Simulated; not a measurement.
cis-Cu(acnac)2 (C10H16CuN2O2), relaxed as a doublet with UKS PBE-D4/def2-SVP, starting from the GFN2-xTB geometry. Force threshold 0.03 eV/Å.

The relaxation made no stability test and no search for a lower SCF solution. No other spin state of charge 0 was run.

Start:

```xyz
31

Cu   -0.0407    0.0067    0.0503
O    -1.5161    1.2219    0.5190
C    -2.1220    2.0136   -0.2534
C    -3.2273    2.8300    0.3831
C    -1.8722    2.2023   -1.6099
C    -0.8921    1.5237   -2.3355
C    -0.7324    1.8426   -3.8011
N    -0.1010    0.6241   -1.8117
H    -3.6994    3.4971   -0.3306
H    -3.9711    2.1540    0.8000
H    -2.8123    3.4077    1.2063
H    -2.4752    2.9223   -2.1390
H    -1.4482    2.5912   -4.1256
H    -0.8746    0.9393   -4.3934
H     0.2745    2.2145   -3.9886
H     0.5594    0.2197   -2.4649
O    -0.0892   -0.5752    1.9294
C     0.6710   -1.4154    2.4834
C     0.4143   -1.6585    3.9558
C     1.7024   -2.1271    1.8767
C     2.0595   -2.0112    0.5327
C     3.1971   -2.8561    0.0157
N     1.4583   -1.2088   -0.3064
H     1.1203   -2.3662    4.3778
H     0.4805   -0.7120    4.4882
H    -0.5992   -2.0343    4.0812
H     2.2655   -2.8163    2.4846
H     3.6415   -3.4519    0.8067
H     3.9654   -2.2171   -0.4182
H     2.8327   -3.5239   -0.7644
H     1.8306   -1.2366   -1.2481
```

(1) Estimate the energy that the relaxation releases and the steps that it takes.

(2) Does the start keep its bonding?

(3) Predict the relaxed structure.

Answers

(1) 20.1 kJ/mol, in 6 steps; 20 s on 2 threads of AMD EPYC 7R13 on a shared host and a share (18 GiB) of an NVIDIA H100 80GB HBM3. No frequencies were taken in this run, so the end may be a saddle point.

(2) By distances, no bond broke or formed. The bond that changes most is C4–H10, from 1.09 to 1.11 Å (atoms count from 1).

(3) 
```xyz
31

Cu   -0.008   -0.002    0.006
O    -1.487    1.201    0.512
C    -2.121    2.016   -0.243
C    -3.214    2.808    0.450
C    -1.885    2.220   -1.618
C    -0.897    1.535   -2.366
C    -0.753    1.856   -3.841
N    -0.086    0.625   -1.841
H    -3.734    3.507   -0.230
H    -3.952    2.107    0.890
H    -2.775    3.376    1.296
H    -2.507    2.955   -2.145
H    -1.484    2.614   -4.176
H    -0.897    0.940   -4.453
H     0.266    2.238   -4.056
H     0.567    0.229   -2.527
O    -0.084   -0.558    1.897
C     0.664   -1.411    2.489
C     0.353   -1.621    3.958
C     1.713   -2.141    1.892
C     2.089   -2.028    0.531
C     3.234   -2.881    0.024
N     1.485   -1.214   -0.326
H     1.031   -2.348    4.441
H     0.417   -0.649    4.488
H    -0.694   -1.970    4.065
H     2.277   -2.842    2.522
H     3.689   -3.490    0.826
H     4.027   -2.243   -0.420
H     2.880   -3.568   -0.774
H     1.887   -1.260   -1.269
```
Bond lengths: 8 × C–C 1.41 to 1.52 Å; 2 × C–N 1.33 Å; 2 × Cu–O 1.97 Å; 2 × Cu–N 1.95 Å; 2 × C–O 1.28 Å; 14 × C–H 1.10 to 1.11 Å; 2 × H–N 1.03 Å.
